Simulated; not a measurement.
A geometry relaxed with PBE0-D3(BJ)/def2-TZVP, charge 0, multiplicity 3:

```xyz
10

C     -1.9397    -0.5116     0.1846
C     -1.1453     0.3595    -0.5297
C      0.2080     0.4695    -0.4177
Si     1.8970     0.1607     0.1477
H     -3.0115    -0.5362     0.0347
H     -1.5108    -1.1911     0.9110
H     -1.6444     1.0172    -1.2460
H      1.9472    -0.9556     1.1360
H      2.7564    -0.1972    -1.0111
H      2.4430     1.3849     0.7904
```

Question: Write the SMILES and the bond lengths and angles.

Answer: `C=C[C][SiH3]`
Bonds (Å): C1–C2 1.378, C1–H5 1.083, C1–H6 1.083, C2–C3 1.362, C2–H7 1.093, C3–Si4 1.808, Si4–H8 1.492, Si4–H9 1.487, Si4–H10 1.487. Bond angles (°): C2–C1–H5 120.9, C2–C1–H6 121.0, H5–C1–H6 118.1, C1–C2–C3 125.5, C1–C2–H7 117.2, C3–C2–H7 117.3, C2–C3–Si4 160.1, C3–Si4–H8 111.5, C3–Si4–H9 109.7, C3–Si4–H10 109.7, H8–Si4–H9 108.5, H8–Si4–H10 108.5, H9–Si4–H10 108.8.
